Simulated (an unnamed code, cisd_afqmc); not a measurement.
Species: HTe, charge 1, singlet. A triplet may lie lower; no result for it is given here. HTe+ (parent SMILES [TeH], singlet).
B3LYP-D3(BJ)/def2-TZVP minimum from the unnamed code:
```
Te
H 1 1.6733
```
Charge +1, spin multiplicity 1.

Total energies in def2-SVP, 6 correlated electrons, 9 frozen orbitals. UHF or UKS for unpaired electrons; spin-orbit terms are left out. Correlated methods leave the cores frozen (noble-gas shells, and filled d and f shells in the p block). Past Kr the def2 sets carry scalar-relativistic core potentials. The Monte Carlo rows (phaseless AFQMC, CISD trial, step 0.005/hartree) carry one-sigma bars that omit the constraint's bias. Outlying blocks are dropped, and bars are widened where a walk drifts. Over all cases where full CI ran beside it in this data, AFQMC minus full CI had a median of +0.1 mEh and passed +0.4 mEh in a tenth of the cases. Spin-orbit terms, left out, reach several kcal/mol for Br and I, and more for heavier atoms. The restricted determinant of HTe+ (parent SMILES [TeH], singlet) is unstable towards broken spin symmetry in at least one set run. The spin of HTe+ (parent SMILES [TeH], singlet) was assumed, and the state is the lowest solution found for it.

The bar of a AFQMC/CISD walk is widened, since its halves differ by 1.23 mEh.

```tsv
method	program	energy (Eh)	error against FCI (mEh)
HF	unnamed code	-267.20069	115.08
MP2	unnamed code	-267.27689	38.88
CCSD	unnamed code	-267.30564	10.13
CCSD(T)	unnamed code	-267.31144	4.33
CCSDT(Q)	unnamed code	-267.31584	-0.07
CCSDTQ	unnamed code	-267.31577	0.00
AFQMC/CISD	cisd_afqmc	-267.3112 ± 0.0007	4.6 ± 0.7
FCI	unnamed code	-267.31577	0.00
```

Rough core times of the unnamed code's runs on a shared machine: CCSD(T) under 20 s, CCSDT(Q) under 20 s, CCSDTQ 20 s, FCI under 20 s.
